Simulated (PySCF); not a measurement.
F₂Zn, charge -1, doublet, geometry from GFN2-xTB (such geometries of metal compounds can be far from the true shape) (a state made from the parent by changing its charge; the spin is typed, not shown lowest), with bond 3-1 at 1.8 times its length.

PySCF was given this input:
```python
from pyscf import gto, scf

mol = gto.M(
    atom='''
Zn    0.155331    0.307633    0.313275
F    -0.496055    0.686220   -1.581878
F    -0.163351   -3.327099    0.717111
''',
    basis='def2-svp',
    charge=-1,
    spin=1,
    verbose=4,
)

mf = scf.UHF(mol)
mf.kernel()
mo_i, mo_e, stable_i, stable_e = mf.stability(internal=True, external=True, return_status=True, nroots=6, tol=1e-6)
print('internally stable:', stable_i, ' externally stable:', stable_e)
if not stable_i:
    umf = mf.copy()
    umf.scf_summary = {}
    umf.kernel(umf.make_rdm1(mo_i, mf.mo_occ))
```

Question: What total energy does HF/def2-SVP in PySCF give?

Answer: -1976.205650 Ha

Question: Give the nuclear repulsion energy at the level HF/def2-SVP.

Answer: 118.2228 Eh

Question: Predict the number of basis functions from HF/def2-SVP.

Answer: 59

Question: Predict the HOMO energy from HF/def2-SVP.

Answer: -3.27 eV

Question: Give the <S^2> at the level HF/def2-SVP.

Answer: 0.754

Question: Predict the Mulliken (on the basis functions themselves) charges in atom order from HF/def2-SVP.

Answer: Zn1 0.68, F2 -0.72, F3 -0.96

These values belong to the state on which the SCF converged, which isn't shown to be the lowest.
